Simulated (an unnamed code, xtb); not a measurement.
## Two conformers of CH6NOSb

Structure X: `[CH3][Sb]([NH2])[OH]`, a singlet. Structure Y: `[CH3][Sb]([NH2])[OH]`, a singlet. Both are isolated molecules in the gas phase, relaxed with B3LYP-D3(BJ)/def2-SVP.

X (Å):

| atom | x (Å) | y (Å) | z (Å) |
| --- | --- | --- | --- |
| C | -0.4309 | -0.8473 | 0.1536 |
| N | 1.3824 | 1.0700 | -1.3579 |
| O | -0.2499 | 2.1915 | 0.8722 |
| Sb | -0.6044 | 1.1196 | -0.7859 |
| H | -1.2614 | -0.9899 | 0.8600 |
| H | -0.4586 | -1.6453 | -0.6047 |
| H | 0.5215 | -0.8875 | 0.7038 |
| H | 1.7734 | 0.1308 | -1.4322 |
| H | 1.5926 | 1.5757 | -2.2179 |
| H | 0.6954 | 2.0946 | 1.0727 |

Y (Å):

```yaml
atoms:
  - { symbol: C, position_ang: [0.1831, 0.2290, 1.4481] }
  - { symbol: N, position_ang: [-1.2010, -1.6187, -0.5172] }
  - { symbol: O, position_ang: [0.6765, 0.7664, -1.4152] }
  - { symbol: Sb, position_ang: [-1.0108, 0.4225, -0.3503] }
  - { symbol: H, position_ang: [-0.3124, -2.1175, -0.4423] }
  - { symbol: H, position_ang: [0.4518, 1.1209, -2.2872] }
  - { symbol: H, position_ang: [1.1736, -0.1314, 1.1333] }
  - { symbol: H, position_ang: [0.2917, 1.2010, 1.9495] }
  - { symbol: H, position_ang: [-0.2936, -0.4930, 2.1259] }
  - { symbol: H, position_ang: [-1.6584, -1.9176, -1.3789] }
```

Estimate E(Y) − E(X) at the level CCSD(T)/def2-SVP + ΔMP2/def2-TZVPP.

Calculated at CCSD(T)/def2-SVP + ΔMP2/def2-TZVPP: E(Y) − E(X) = −1.21 kcal/mol, so structure Y lies lower.

Level by level:

```
                             level               geometry  E(Y) − E(X) (kcal/mol)  departure from the last row (kcal/mol)  job, with rough time for the two
             B3LYP-D3(BJ)/def2-SVP  B3LYP-D3(BJ)/def2-SVP                     −1.54                                   −0.33                optimisation, 41 s
                       HF/def2-SVP  B3LYP-D3(BJ)/def2-SVP                     −1.55                                   −0.34           part of the CCSD(T) run
                      MP2/def2-SVP  B3LYP-D3(BJ)/def2-SVP                     −2.07                                   −0.86           part of the CCSD(T) run
                  CCSD(T)/def2-SVP  B3LYP-D3(BJ)/def2-SVP                     −1.91                                   −0.70                      single point
CCSD(T)/def2-SVP + ΔMP2/def2-TZVPP  B3LYP-D3(BJ)/def2-SVP                     −1.21                                                        single point, 21 s
```

None of the levels shown reverses the order. The largest departure from CCSD(T)/def2-SVP + ΔMP2/def2-TZVPP is that of MP2/def2-SVP, 0.86 kcal/mol. Levels run at GFN2-xTB geometries aren't shown. The last row adds to CCSD(T) the change of the MP2 difference between the two basis sets, here +0.70 kcal/mol.

With harmonic frequencies from B3LYP-D3(BJ)/def2-SVP (ideal gas, rigid rotor, one conformer each, 298.15 K, 1 atm): the zero-point term adds +0.29 kcal/mol; ΔH is −1.01 and ΔG −0.80 kcal/mol.

The correlated steps freeze 7 core orbitals; the filled d shell of Sb is correlated, in a basis made for valence electrons. Atoms past krypton carry core potentials in the def2 sets and no spin–orbit term is included. Run with the unnamed code; the last row on 2 threads of Intel(R) Xeon(R) 6975P-C (Granite Rapids) on a shared host.
